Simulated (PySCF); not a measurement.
**Identify the compound**

Molecular formula: C4H11NO2Si2. Simulated spectra:

1H NMR (300 MHz, computed): δ 9.94 (t, 1H), 5.35 (s, 2H), 5.23 (s, 3H), 3.56 (d, 2H), 2.12 (s, 3H).

13C{1H} NMR (computed): δ 202.3, 177.3, 67.7, 29.1.

Theoretical values (PySCF): σ from GIAO-PBE0/pcSseg-1, GFN2-xTB geometry. In vacuum, no relativistic terms, one conformer, averaged over atoms made equivalent by symmetry, fast rotation or ring inversion.

References, each an isolated molecule treated in the same way: TMS for 1H and 13C.

Question: Which of these isomers gave the spectra?
A. C=C([SiH2]N)C(=O)CO[SiH3]
B. C[SiH2]O[SiH2]/N=C(\C)C=O
C. C=C[Si@@H](OC)[SiH2]C(N)=O
D. CC(C)O[Si@@H](C#N)O[SiH3]
E. C/C(CC=O)=N\[SiH2]O[SiH3]
F. C=CO[SiH2]CC(=O)N[SiH3]

Answer: E. 

- The formula gives 2 degrees of unsaturation (no ring in the answer).
- 4 carbon signals for 4 carbons: no two carbons are equivalent.
- Carbon types of the structure: 1 × C, 1 × CH, 1 × CH2, 1 × CH3, leaving 5 H on heteroatoms.
- δC 202.3: aldehyde carbonyl carbon; low-lying n→π* states of the double bond to the heteroatom give a large paramagnetic term (-267 ppm).
- δC 177.3: C=N carbon.
- δC 67.7: sp3 CH2 α to a carbonyl.
- δC 29.1: methyl carbon; aliphatic region, no heteroatom directly attached.
- δH 9.94: hydrogen on an aldehyde carbonyl carbon; the C=O anisotropy and electron withdrawal place aldehyde protons far downfield.

The others: CC(C)O[Si@@H](C#N)O[SiH3] has carbons computed at 127.9, 68.2, 27.8, 26.6, with a different DEPT pattern; C=CO[SiH2]CC(=O)N[SiH3] would give 6 signals for carbon-bound and other non-exchanging H, not 5; C=C([SiH2]N)C(=O)CO[SiH3] has carbons computed at 214.4, 162.7, 140.9, 73.7, with a different DEPT pattern; C[SiH2]O[SiH2]/N=C(\C)C=O has carbons computed at 199.6, 179.4, 25.0, 0.1, with a different DEPT pattern; C=C[Si@@H](OC)[SiH2]C(N)=O would give 7 signals for carbon-bound and other non-exchanging H, not 5.

Shifts are as computed. Against solution values, carbons near 30 ppm lie about +3 ppm off and those near 130 ppm about +5 ppm. Of 1309 compounds with measured shifts, 239 miss one by over three times the rms of a fit or turn the order of signals round; such compounds aren't used in these exercises. No couplings were computed; multiplicities are counted from neighbouring protons, with m where these are inequivalent, close in shift, in a saturated or five-membered ring or joined by F or P, and br s for small geminal =CH2 splittings.

Run times: 6 timed runs behind this (PBE0/pcSseg-1 NMR shielding; inputs of 20 atoms) took 61 s to 2 min of wall time each (median 90 s), on one thread of various AMD EPYC and Arm Neoverse processors. The hosts were shared with other jobs.
